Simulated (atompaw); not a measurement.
# Cutoff test, Ac, PAW (atompaw)

```json
{
  "Element": "Ac",
  "Generator": "atompaw 4.2.0.5",
  "Type": "PAW",
  "Functional": "PBE",
  "Relativity": "scalar-relativistic",
  "Frozen core": "[Xe] 4f14 5d10",
  "Valence charge": "11",
  "Reference configuration": "5f0 6s2 6p6 6d0 7s0 7p0 (charge +3)",
  "Partial waves": "6s (bound): rc 2.55 bohr; 7s (bound, empty): rc 2.40 bohr; 6p (bound): rc 2.75 bohr; 7p (bound, empty): rc 2.75 bohr; 6d (bound, empty): rc 2.75 bohr; 6d channel at -1.2 Ry: rc 2.75 bohr; 5f (bound, empty): rc 2.75 bohr; 5f channel at 3.85 Ry: rc 2.15 bohr",
  "Local potential": "bessel scheme, radius 2.30 bohr",
  "Core correction": "smooth core density matched at 2.60 bohr",
  "Augmentation charge": "sinc compensation charge, radius 2.10 bohr; PAW radius 2.75 bohr; waves and projectors: custom polynom gramschmidtortho"
}
```

The pseudo-atom Hamiltonian at the reference potential is diagonalised in spherical Bessel functions j_l(qr) that vanish at 20 bohr, with q² up to the cutoff. All-electron valence levels (Ry): 6s -4.5699, 7s -1.4990, 6p -3.0313, 7p -1.1084, 6d -1.5379, 5f -1.5394.

How do the lowest levels (Ry) of each channel move with the cutoff, and are there ghosts?

| cutoff (Ry) | s #1 | s #2 | p #1 | p #2 | d #1 | f #1 | f #2 | Σ f·Δε (mRy) |
| --- | --- | --- | --- | --- | --- | --- | --- | --- |
| 8 | -4.5693 | -1.4984 | -3.0280 | -1.1068 | -1.5359 | -0.6435 | -0.4568 | 20.9 |
| 10 | -4.5694 | -1.4987 | -3.0306 | -1.1081 | -1.5376 | -1.3421 | -0.6019 | 5.3 |
| 12 | -4.5696 | -1.4988 | -3.0306 | -1.1081 | -1.5377 | -1.5124 | -0.6021 | 4.6 |
| 15 | -4.5698 | -1.4989 | -3.0311 | -1.1083 | -1.5377 | -1.5372 | -0.6033 | 1.3 |
| 18 | -4.5699 | -1.4990 | -3.0312 | -1.1084 | -1.5378 | -1.5374 | -0.6046 | 0.3 |
| 21 | -4.5699 | -1.4990 | -3.0313 | -1.1084 | -1.5379 | -1.5380 | -0.6058 | 0.2 |
| 25 | -4.5699 | -1.4990 | -3.0313 | -1.1084 | -1.5379 | -1.5391 | -0.6066 | 0.1 |
| 400 | -4.5699 | -1.4990 | -3.0313 | -1.1084 | -1.5379 | -1.5394 | -0.6068 | 0.0 |

Result: no extra level below or beside the all-electron valence levels (s, p, d, f tested); 10 mRy is reached at 10 Ry and 1 mRy at 18 Ry.

The cutoffs count occupied waves only; the empty 5f level needs 15 Ry at the loose tolerance.

Timing: the atompaw run behind this took 15 s on one thread (processor not recorded).
